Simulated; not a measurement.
Question: These are the eigenvalues of the occupied orbitals of an atom or ion with whole-number occupations (Ry). All-electron calculation, Dirac Kohn-Sham, BLYP, spin-unpolarised, spherical densities, point nucleus. Program: a radial shooting solver on a logarithmic mesh with Libxc functionals.

1s1/2: -10047.11
2s1/2: -2343.922
2p1/2: -2293.819
2p3/2: -1932.639
3s1/2: -919.5893
3p1/2: -900.3442
3p3/2: -802.5328
4s1/2: -478.8618

Which element is it, and in what charge state? The configuration may be excited. Open shells, if any, are shared by 2j + 1.

Answer: Z = 96, curium, charge +78: Cm78+ in [He] 2s2 2p4 3s2 3p6 4s2. The list shows which subshells hold electrons but not how many an open one holds; the 1s level, -5023.6 hartree, gives Z - s = 100.2 by -(Z - s)^2/2, which with screening and relativity narrows Z to a few neighbours, and the depths of the outer levels then fix element, charge and occupations together.

The calculation behind this took 0.06 s of wall time on one thread (processor not recorded).
